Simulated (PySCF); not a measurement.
Al2(mu-F)2(F)4 (Al2F6), SMILES [F][Al]([F])[F].[F][Al]([F])[F] (of the two monomers; the molecule is their bridged dimer), neutral, multiplicity 1.

Geometry: B3LYP-D3(BJ)/def2-SVP. The isomer is the one that the SMILES or the coordinates give; other isomers of the formula were not compared.

All values below come from B3LYP-D3(BJ)/def2-SVP (PySCF 2.14.0).

Frequencies are harmonic and unscaled.

Computed normal modes with their intensities:
```json
[
 {"mode": "1", "ν (cm⁻¹)": "55", "IR (km/mol)": "2.5", "Raman (Å⁴/amu)": "0.0", "depolarisation": "–", "moving atoms (share of kinetic energy)": "F 100 %"},
 {"mode": "2", "ν (cm⁻¹)": "97", "IR (km/mol)": "0.0", "Raman (Å⁴/amu)": "0.0", "depolarisation": "–", "moving atoms (share of kinetic energy)": "F 100 %"},
 {"mode": "3", "ν (cm⁻¹)": "168", "IR (km/mol)": "0.0", "Raman (Å⁴/amu)": "0.7", "depolarisation": "0.75", "moving atoms (share of kinetic energy)": "F 70 %, Al 30 %"},
 {"mode": "4", "ν (cm⁻¹)": "168", "IR (km/mol)": "0.0", "Raman (Å⁴/amu)": "0.5", "depolarisation": "0.69", "moving atoms (share of kinetic energy)": "F 96 %"},
 {"mode": "5", "ν (cm⁻¹)": "199", "IR (km/mol)": "0.0", "Raman (Å⁴/amu)": "0.3", "depolarisation": "0.75", "moving atoms (share of kinetic energy)": "F 100 %"},
 {"mode": "6", "ν (cm⁻¹)": "212", "IR (km/mol)": "66.5", "Raman (Å⁴/amu)": "0.0", "depolarisation": "–", "moving atoms (share of kinetic energy)": "F 83 %, Al 17 %"},
 {"mode": "7", "ν (cm⁻¹)": "225", "IR (km/mol)": "86.1", "Raman (Å⁴/amu)": "0.0", "depolarisation": "–", "moving atoms (share of kinetic energy)": "F 83 %, Al 17 %"},
 {"mode": "8", "ν (cm⁻¹)": "264", "IR (km/mol)": "0.0", "Raman (Å⁴/amu)": "0.2", "depolarisation": "0.75", "moving atoms (share of kinetic energy)": "Al 60 %, F 40 %"},
 {"mode": "9", "ν (cm⁻¹)": "324", "IR (km/mol)": "47.1", "Raman (Å⁴/amu)": "0.0", "depolarisation": "–", "moving atoms (share of kinetic energy)": "F 88 %, Al 12 %"},
 {"mode": "10", "ν (cm⁻¹)": "397", "IR (km/mol)": "0.0", "Raman (Å⁴/amu)": "1.1", "depolarisation": "0.43", "moving atoms (share of kinetic energy)": "F 54 %, Al 46 %"},
 {"mode": "11", "ν (cm⁻¹)": "472", "IR (km/mol)": "0.0", "Raman (Å⁴/amu)": "0.3", "depolarisation": "0.75", "moving atoms (share of kinetic energy)": "F 80 %, Al 20 %"},
 {"mode": "12", "ν (cm⁻¹)": "573", "IR (km/mol)": "168.9", "Raman (Å⁴/amu)": "0.0", "depolarisation": "–", "moving atoms (share of kinetic energy)": "F 84 %, Al 16 %"},
 {"mode": "13", "ν (cm⁻¹)": "592", "IR (km/mol)": "0.0", "Raman (Å⁴/amu)": "4.5", "depolarisation": "0.00", "moving atoms (share of kinetic energy)": "F 95 %"},
 {"mode": "14", "ν (cm⁻¹)": "598", "IR (km/mol)": "254.7", "Raman (Å⁴/amu)": "0.0", "depolarisation": "–", "moving atoms (share of kinetic energy)": "Al 51 %, F 49 %"},
 {"mode": "15", "ν (cm⁻¹)": "812", "IR (km/mol)": "321.8", "Raman (Å⁴/amu)": "0.0", "depolarisation": "–", "moving atoms (share of kinetic energy)": "F 64 %, Al 36 %"},
 {"mode": "16", "ν (cm⁻¹)": "856", "IR (km/mol)": "0.0", "Raman (Å⁴/amu)": "2.9", "depolarisation": "0.10", "moving atoms (share of kinetic energy)": "F 55 %, Al 45 %"},
 {"mode": "17", "ν (cm⁻¹)": "995", "IR (km/mol)": "0.0", "Raman (Å⁴/amu)": "0.5", "depolarisation": "0.75", "moving atoms (share of kinetic energy)": "Al 53 %, F 47 %"},
 {"mode": "18", "ν (cm⁻¹)": "1009", "IR (km/mol)": "293.0", "Raman (Å⁴/amu)": "0.0", "depolarisation": "–", "moving atoms (share of kinetic energy)": "Al 55 %, F 45 %"}
]
```
